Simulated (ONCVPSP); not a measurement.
# Logarithmic derivatives: Np (Z = 93), ONCV

ONCVPSP 4.0.1 input, shortened (lines: element, Z, core and valence counts, functional; n l f; lmax; l rc ep ncon nbas qcut; lloc lpopt rc5 dvloc0; l nproj debl; icmod fcfact rcfact), PBE, scalar-relativistic:

```
  Np 93.00   13    3        4      upf
    1    0    2.00
    2    0    2.00
    2    1    6.00
    3    0    2.00
    3    1    6.00
    3    2   10.00
    4    0    2.00
    4    1    6.00
    4    2   10.00
    4    3   14.00
    5    0    2.00
    5    1    6.00
    5    2   10.00
    5    3    4.00
    6    0    2.00
    6    1    6.00
    3
    0    2.55    0.00    4    7    4.40
    1    2.20    0.00    4    8    6.20
    2    2.25    0.07    5    9    3.90
    3    1.20    0.00    3    7    8.00
    4    5    0.95    0.00
    0    2    3.90
    1    3    2.20
    2    2    2.00
    3    2    2.90
    3    5.00    1.45
```

In the s channel the program set the typed energies aside and used -2.681, 0.050 Ha. In the d channel the program set the typed energies aside and used 0.050, 2.050 Ha.

The phase is arctan(r·R′/R) of the radial function R(r), unwrapped; energies in Ha, scanned from -4 to 5 Ha. A pole is an energy at which the radial function vanishes at the test radius. The pseudo phase is shifted by a multiple of π to meet the all-electron one at the reference energy, and phase errors are pseudo minus all-electron; the curves can meet again beyond the range given. Levels narrower than the energy grid can be missing from the lists of poles. Where the grid stepped over a known ghost or core level, its pole and its step of π were put in at the level’s energy.

```
channel  radius (bohr)  reference energy (Ha)  poles, all-electron      poles, pseudo  unbroken range about the reference energy with phases within 0.05 rad  phase error 1 Ha above the reference energy (rad)
      s           2.58                  -2.68          -2.58, 1.49  -2.58, 1.38, 2.56                                                              below 1.8                                             -0.002
      p           2.24                  -1.71          -1.02, 4.96        -1.02, 4.95                                                        the whole range                                             -0.000
      d           2.28                   0.05                 0.66        -0.39, 0.66                                                             above -0.4                                             +0.000
      f           1.22                  -0.99                 2.31               2.31                                                        the whole range                                             -0.000
```

Note: ghosts flagged at negative energy: s at -386.6 eV, p at -139.1 eV, d at -10.6 eV (the flag in d may be a real empty level of the ion); GHOST(+) flags only above 600 eV. A true bound ghost makes a file unfit for plane-wave use.

Phases in the f channel:

| E (Ha) | all-electron | pseudo |
| --- | --- | --- |
| -3.98 | 0.915 | 0.916 |
| -3.74 | 0.855 | 0.856 |
| -3.50 | 0.780 | 0.781 |
| -3.26 | 0.688 | 0.689 |
| -3.02 | 0.572 | 0.573 |
| -2.78 | 0.428 | 0.428 |
| -2.54 | 0.250 | 0.250 |
| -2.30 | 0.040 | 0.040 |
| -2.06 | -0.189 | -0.190 |
| -1.82 | -0.416 | -0.417 |
| -1.58 | -0.621 | -0.622 |
| -1.34 | -0.793 | -0.794 |
| -1.10 | -0.933 | -0.933 |
| -0.86 | -1.045 | -1.045 |
| -0.62 | -1.134 | -1.135 |
| -0.38 | -1.207 | -1.208 |
| -0.14 | -1.267 | -1.268 |
| 0.10 | -1.318 | -1.318 |
| 0.34 | -1.360 | -1.360 |
| 0.58 | -1.397 | -1.397 |
| 0.82 | -1.429 | -1.429 |
| 1.06 | -1.458 | -1.458 |
| 1.30 | -1.484 | -1.484 |
| 1.54 | -1.507 | -1.507 |
| 1.78 | -1.528 | -1.528 |
| 2.02 | -1.548 | -1.548 |
| 2.26 | -1.567 | -1.567 |
| 2.50 | -1.585 | -1.584 |
| 2.74 | -1.601 | -1.601 |
| 2.98 | -1.618 | -1.618 |
| 3.22 | -1.634 | -1.634 |
| 3.46 | -1.650 | -1.650 |
| 3.70 | -1.666 | -1.666 |
| 3.94 | -1.683 | -1.682 |
| 4.18 | -1.699 | -1.698 |
| 4.42 | -1.716 | -1.715 |
| 4.66 | -1.734 | -1.732 |
| 4.90 | -1.753 | -1.750 |

The phases are scanned on a grid, which can step over a narrow ghost, so a range of agreement may be shorter than given.

Cost: the ONCVPSP run behind this took 9.6 s on one thread (processor not recorded).
